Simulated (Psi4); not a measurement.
AlCl2 (SMILES [Cl][Al][Cl]), doublet, geometry from GFN2-xTB (such geometries of metal compounds can be far from the true shape) (the spin is typed, not shown lowest).

Psi4 was given this input:
```
memory 2 GB

molecule {
0 2
Al    0.42790656   -0.01574826    0.46996358
Cl    1.19006944    0.33144322   -1.40132717
Cl   -1.51729210   -0.31940043    1.04194326
}

set {
  basis cc-pvdz
  reference uks
}

energy('blyp')
print_variables()
```

Question: What does this run give for the number of basis functions, dipole moment, <S^2>, nuclear repulsion energy?

Answer: 
```
Property                        Result
-------------------------  -----------
number of basis functions           54
dipole moment                   0.64 D
<S^2>                            0.751
nuclear repulsion energy   155.3701 Eh
```

These values belong to the state on which the SCF converged, which isn't shown to be the lowest.
